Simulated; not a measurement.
Kinetic energies: the exact non-interacting value of the Kohn-Sham orbitals and orbital-free approximations, in hartree. Species: Si3+ [Ne] 3s1; Li2+ 1s1; Lr3+ [Rn] 5f14; Eu2+ [Xe] 4f7; As [Ar] 3d10 4s2 4p3. Method: non-relativistic Kohn-Sham, exchange-only PBE, spin-polarised, spherical densities, point nucleus; computed with a radial shooting solver on a logarithmic mesh with Libxc functionals. Every spin shell is full or empty, so the densities are truly spherical. Functionals are evaluated on that one density, not self-consistently.

functional         Si3+     Li2+     Lr3+     Eu2+       As
exact           286.703  4.48114  33555.0  10422.4  2233.97
Thomas-Fermi     265.06   4.0997    32132   9899.7   2097.9
von Weizsacker   183.09   4.4811    10907   4012.4   1066.9
TF + vW          448.15   8.5808    43038    13912   3164.8
TF + vW/9        285.40   4.5976    33343    10345   2216.5
revAPBEK         288.75   4.6092    33614    10442   2240.4
Perdew 92        285.44   4.5986    33346    10346   2216.7
Thakkar          286.80   4.5850    33274    10347   2222.7
Pearson          281.80   4.3708    33301    10326   2208.0
LKT              380.54   7.2758    38414    12244   2737.0
DePristo-Kress   287.01   4.6019    33490    10401   2231.3

Run times: 5 timed runs behind this took 0.09 to 0.51 s of wall time each (median 0.26 s), on one thread (processor not recorded).
